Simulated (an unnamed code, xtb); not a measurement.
**Two structures of CaHNaSSn**

We compare a, a triplet given by its coordinates, with b, a triplet given by its coordinates. Both are isolated molecules in the gas phase, relaxed with PBE-D3(BJ)/def2-SVP.

a (Å):

```yaml
atoms:
  - { symbol: Ca, position_ang: [-0.6819, -0.2727, -2.0321] }
  - { symbol: Na, position_ang: [1.5948, 1.6341, -0.9382] }
  - { symbol: S, position_ang: [-0.5679, 0.6385, 0.3583] }
  - { symbol: Sn, position_ang: [-1.7360, 2.5140, -1.0007] }
  - { symbol: H, position_ang: [1.3093, 0.1555, -2.5337] }
```

Close contacts (Å): Ca1–Na2 3.16, Ca1–S3 2.56, Ca1–Sn4 3.15, Na2–S3 2.71, Na2–Sn4 3.45, S3–Sn4 2.59, Ca1–H5 2.10, Na2–H5 2.19.

b (Å):

```xyz
5

Ca   -2.1586   -1.5131    1.0063
Na    1.2712   -0.1416    0.0476
S    -1.1776    0.7601    0.2819
Sn   -1.1992   -0.4007   -2.0497
H    -1.7820   -1.9799   -1.1256
```

Close contacts (Å): Ca1–Na2 3.82, Ca1–S3 2.58, Ca1–Sn4 3.39, Na2–S3 2.62, Na2–Sn4 3.25, S3–Sn4 2.60, Ca1–H5 2.21, Sn4–H5 1.92.

Q: Which of the two would you expect CCSD(T)/def2-TZVP electronic energies to favour?

A: Too close to call at this level: CCSD(T)/def2-TZVP gives E(b) − E(a) = −3.99 kJ/mol.

The same difference at several levels:

| level | geometry | E(b) − E(a) (kJ/mol) | departure from the last row (kJ/mol) | job, with rough time for the two |
| --- | --- | --- | --- | --- |
| PBE-D3(BJ)/def2-SVP | PBE-D3(BJ)/def2-SVP | +5.17 | +9.16 | optimisation, 2.2 min |
| HF/def2-TZVP | PBE-D3(BJ)/def2-SVP | −5.23 | −1.24 | part of the CCSD(T) run |
| MP2/def2-TZVP | PBE-D3(BJ)/def2-SVP | +0.13 | +4.11 | part of the CCSD(T) run |
| CCSD(T)/def2-TZVP | PBE-D3(BJ)/def2-SVP | −3.99 |  | single point, 9.5 min |

The largest departure from CCSD(T)/def2-TZVP is that of PBE-D3(BJ)/def2-SVP, 9.16 kJ/mol. Levels run at GFN2-xTB geometries aren't shown. The triplet state of a needn't be its ground state. The triplet state of b needn't be its ground state.

With harmonic frequencies from PBE-D3(BJ)/def2-SVP (ideal gas, rigid rotor, one conformer each, 298.15 K, 1 atm): on the last row, ΔE + ΔZPE = −3.17 kJ/mol. A mode under 50 cm⁻¹ makes harmonic enthalpies and free energies unreliable, so none is given.

Open shells are spin-unrestricted. The correlated steps freeze 15 core orbitals; the filled d shell of Sn is correlated; the last core shell of Ca and Na is correlated, in a basis made for valence electrons. Atoms past krypton carry core potentials in the def2 sets and no spin–orbit term is included. Programs: unnamed code; the last row on 2 threads of Intel(R) Xeon(R) Processor @ 2.70GHz on a shared host.

Cost: 10 timed runs behind this (inputs of 5 atoms), on 2 threads of Intel Xeon at 2.7 GHz. The machines were shared, and the unnamed code was a development build.
